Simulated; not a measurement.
Abstraction of F: Si2H3F3 + C3H7O → SiH(SiH2)F2 + C3H7FO

Species: Si2H3F3 `F[SiH2][SiH](F)F`, singlet; C3H7O `[CH2]COC`, doublet; SiH(SiH2)F2, doublet; C3H7FO (2-fluoroethyl methyl ether) `COCCF`, singlet. A radical takes F: the energy is the difference in strength between the Si–F bond broken and the C–F bond made.

Shapes, held fixed at every level: PBE0-D4/def2-TZVP. Flexible molecules stand in one conformer, not always the lowest. Programs: an electronic-structure code. Electronic energies: no zero-point or thermal term.

Q: Estimate ΔE of this reaction.

A: The highest level, CCSD(T)/CBS estimate, gives ΔE = +131.3 kJ/mol; the levels span +106.7 to +157.3. The column of differences is taken from that level and isn't an error. No measured value is set beside it here. Open shells run unrestricted unless RO is named. The CBS estimate extrapolates MP2 from def2-TZVPP and def2-QZVPP and adds CCSD(T) − MP2 in the triple-zeta set, cores frozen.

```csv
level,kind,ΔE (kJ/mol),less CCSD(T)/CBS estimate
HF/def2-TZVPP,Hartree–Fock,+157.3,+26.0
PBE-D4/def2-TZVPP,GGA,+106.7,-24.6
B3LYP-D4/def2-TZVPP,global hybrid,+126.9,-4.4
wB97X-V/def2-TZVPP,range-separated hybrid,+124.4,-6.9
B2PLYP/def2-TZVPP,double hybrid,+131.3,0.0
CCSD/def2-TZVPP,coupled cluster or CI,+129.4,-1.9
CCSD(T)/CBS estimate,coupled cluster or CI,+131.3,0.0
```

Run times: 23 of the runs behind this (inputs of 7 to 12 atoms) needed 1.6 s to 6.3 min of wall time each (median 6.5 s), on 2 to 4 threads of various AMD EPYC and Arm Neoverse processors (where recorded), plus one NVIDIA H100 GPU for 2 of the runs. Some hosts and some GPUs were shared, and the program was a development build.
